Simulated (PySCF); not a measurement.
Compound: C6H4BrNO2.
Bonds: O1–N2 (double), N2–O3, N2–C4, C4–C5 (aromatic), C5–C6 (aromatic), C6–C7 (aromatic), C7–C8 (aromatic), C8–C9 (aromatic), C9–Br10, C4–C9 (aromatic). Hydrogens: H11 on C5; H12 on C6; H13 on C7; H14 on C8.
Bond orders are those of one Lewis drawing.

Method: PBE0-D3(BJ)/def2-SVP geometry optimisation, gas phase (PySCF); density fitting, grid level 1; the optimiser is geomeTRIC in internal coordinates, started from a GFN2-xTB structure with every atom displaced at random (about 0.01 Å).

Step 1: E = -81876.1883 eV
```
atom  x, y, z in Å  |  force x, y, z in eV/Å
O1      2.7379    0.0563    1.5987    0.013  -0.055  -0.165
N2      2.1954   -0.5075    0.6788   -0.601   0.038   0.292
O3      2.6836   -1.3635   -0.0239    0.248   0.117   0.116
C4      0.7716   -0.1672    0.3900    1.068   0.129  -0.810
C5      0.0891   -1.1461   -0.3315   -0.383  -0.267   0.500
C6     -1.2101   -0.9195   -0.7519   -0.085  -0.030   0.065
C7     -1.7802    0.3405   -0.5635    0.072   0.112  -0.382
C8     -1.0728    1.3338    0.0971    0.528   0.156  -0.123
C9      0.2400    1.1132    0.5654   -0.916  -0.227   0.430
Br10    1.0439    2.5308    1.4876    0.178  -0.032  -0.078
H11     0.5835   -2.1067   -0.4892   -0.010   0.103  -0.030
H12    -1.7830   -1.7267   -1.2084    0.034   0.021  -0.230
H13    -2.7339    0.5894   -1.0426   -0.075  -0.119   0.369
H14    -1.4920    2.3330    0.2078   -0.073   0.053   0.046
```

Step 2: E = -81876.1988 eV
```
atom  x, y, z in Å  |  force x, y, z in eV/Å
O1      2.7096    0.1164    1.6157   -0.156   0.069   0.073
N2      2.2054   -0.4773    0.6946   -0.155  -0.356   0.227
O3      2.7744   -1.3109    0.0275   -0.261  -0.096  -0.279
C4      0.7803   -0.2010    0.3705    0.604   0.435  -0.742
C5      0.0668   -1.1651   -0.3458    0.092  -0.332   0.519
C6     -1.2335   -0.9200   -0.7585   -0.026   0.025   0.095
C7     -1.7891    0.3465   -0.5629    0.094   0.078  -0.335
C8     -1.0671    1.3320    0.0949    0.376  -0.030  -0.210
C9      0.2384    1.0752    0.5475   -0.556   0.068   0.609
Br10    1.0799    2.4717    1.4691    0.041   0.229  -0.060
H11     0.5450   -2.1303   -0.5143    0.046  -0.010  -0.045
H12    -1.8183   -1.7183   -1.2180    0.066   0.043  -0.191
H13    -2.7468    0.6036   -1.0240   -0.135  -0.111   0.300
H14    -1.4717    2.3374    0.2181   -0.032  -0.012   0.040
```

Problem. Estimate the geometry and energy of step 3. (The exact step hangs on the optimiser's Hessian estimate; all steps are aligned on step 2, rigid shifts and turns removed.)

Solution. E = -81876.2410 eV, largest force 0.908 eV/Å
```
atom  x, y, z in Å  |  force x, y, z in eV/Å
O1      2.7066    0.0850    1.6146    0.049  -0.020   0.030
N2      2.1946   -0.4956    0.6896   -0.353  -0.078   0.163
O3      2.7290   -1.3379    0.0045    0.024  -0.008  -0.033
C4      0.7824   -0.1816    0.3709    0.487   0.267  -0.718
C5      0.0799   -1.1585   -0.3381   -0.127  -0.168   0.440
C6     -1.2195   -0.9205   -0.7585   -0.046   0.044   0.094
C7     -1.7805    0.3439   -0.5634    0.096   0.030  -0.294
C8     -1.0663    1.3368    0.0941    0.230   0.030  -0.191
C9      0.2354    1.0952    0.5552   -0.351  -0.118   0.509
Br10    1.0707    2.5056    1.4669    0.074   0.061  -0.079
H11     0.5675   -2.1197   -0.5020    0.030   0.013  -0.036
H12    -1.7976   -1.7208   -1.2244    0.060   0.058  -0.161
H13    -2.7453    0.5905   -1.0122   -0.147  -0.085   0.246
H14    -1.4838    2.3375    0.2172   -0.027  -0.027   0.030
```

The energy changes by -0.0422 eV. The first-order estimate −F·Δx gives -0.0625 eV and the mean of the old and new forces, exact on a quadratic surface, -0.0426 eV. The step makes an angle of 68° with the force vector and moves no atom by more than 0.058 Å.

The cost below is that of the whole optimisation. The run took 4.8 min wall on Arm Neoverse V1, one thread (shared host), and the process peaked at 0.83 GiB of memory.
